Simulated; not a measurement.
A CCSD(T) single point on C3H11MoN3O (`C[O][Mo](=[NH])(=[NH])[N](C)C`).

```yaml
crystal:
  periodic: [false, false, false]
  atoms:
    - {symbol: C, position_ang: [-1.799264, -1.407656, -1.860625]}
    - {symbol: O, position_ang: [-0.421771, -1.228449, -1.677919]}
    - {symbol: Mo, position_ang: [0.503345, -0.942567, -0.052257]}
    - {symbol: N, position_ang: [-0.261616, -1.865694, 1.204190]}
    - {symbol: N, position_ang: [2.175408, -1.332154, -0.310686]}
    - {symbol: N, position_ang: [0.403522, 0.916152, 0.473386]}
    - {symbol: C, position_ang: [-0.592431, 1.448882, 1.374163]}
    - {symbol: C, position_ang: [1.385705, 1.903451, 0.087615]}
    - {symbol: H, position_ang: [-2.337979, -0.456502, -1.769707]}
    - {symbol: H, position_ang: [-1.974401, -1.804152, -2.865746]}
    - {symbol: H, position_ang: [-2.213098, -2.110308, -1.127932]}
    - {symbol: H, position_ang: [-0.300312, -2.586711, 1.910844]}
    - {symbol: H, position_ang: [3.023229, -1.853456, -0.139954]}
    - {symbol: H, position_ang: [-0.118878, 1.865949, 2.274231]}
    - {symbol: H, position_ang: [-1.291312, 0.672300, 1.680844]}
    - {symbol: H, position_ang: [-1.160345, 2.256893, 0.894054]}
    - {symbol: H, position_ang: [0.911804, 2.730332, -0.457751]}
    - {symbol: H, position_ang: [1.879592, 2.327446, 0.973268]}
    - {symbol: H, position_ang: [2.146900, 1.462043, -0.553621]}
basis:
  gaussian: {orbitals: def2-TZVPP}
correlation: {method: ccsd_t}
output: {orbitals: {seedname: orbitals}}
```

```sh
$ dft run in.yaml --threads 4 --pin off --events-out ev --progress --plain --max-ram 41984MiB --backend cuda --devices 0, --max-vram 37GiB
```

The program prints (abridged):

```
Functional definition: HF
2602 factors; integrals over basis functions are off by at most 1.1e-3 eV
mean field evaluation 1: about -11576.9872 eV, gradient 7.7e1 eV
mean field evaluation 2: about -11577.4561 eV, gradient 7.7e1 eV
mean field evaluation 4: about -11588.1279 eV, gradient 1.6e1 eV
mean field evaluation 8: about -11588.7376 eV, gradient 1.4e0 eV
mean field evaluation 16: about -11588.7434 eV, gradient 3.0e-6 eV
mean field -11588.74335469 eV, -425.8784631523 hartree, gradient 2.9e-6 eV, S^2 0.000000; 0 other end points of the search recorded, 0 dependent functions left out
7 core orbitals not correlated: weight in the atoms' cores, before any rotation towards them, 1.000 or more for the frozen orbitals, at most 0.000 for the correlated occupied ones
reference -11588.74335469 eV, -425.8784631523 hartree; 29, 29 occupied and 391, 391 virtual orbitals, 2602 factors
second order -55.25593422 eV of doubles, -0.00000000 eV of singles
cycle   1  -51.11054399 eV  change     4.1e0 eV  update   3.3e-1
cycle   2  -53.48117766 eV  change    -2.4e0 eV  update   2.3e-1
cycle   3  -54.09471655 eV  change   -6.1e-1 eV  update   4.8e-2
cycle   4  -54.14061592 eV  change   -4.6e-2 eV  update   2.2e-2
cycle   5  -54.11946812 eV  change    2.1e-2 eV  update   6.0e-3
cycle   6  -54.12193659 eV  change   -2.5e-3 eV  update   3.2e-3
cycle   7  -54.12231472 eV  change   -3.8e-4 eV  update   1.3e-3
cycle   8  -54.12094686 eV  change    1.4e-3 eV  update   6.6e-4
cycle   9  -54.12105573 eV  change   -1.1e-4 eV  update   2.8e-4
cycle  10  -54.12159735 eV  change   -5.4e-4 eV  update   1.3e-4
cycle  11  -54.12134829 eV  change    2.5e-4 eV  update   8.0e-5
cycle  12  -54.12117907 eV  change    1.7e-4 eV  update   4.0e-5
cycle  13  -54.12132701 eV  change   -1.5e-4 eV  update   2.0e-5
cycle  14  -54.12126927 eV  change    5.8e-5 eV  update   9.6e-6
perturbative correction -3.04909016 eV, -0.1120519968 hartree
Total energy: -11645.91371412 eV, -427.9794351100 hartree
```

It took 39 s on 4 threads of an AMD EPYC 7R13 on a shared host and a share of an NVIDIA H100 80 GB, with 2.3 GiB of host memory at the peak.

MP2 recovers 96.7 % of the CCSD(T) correlation energy and the triples give 5.3 %; T1 = 0.0198.
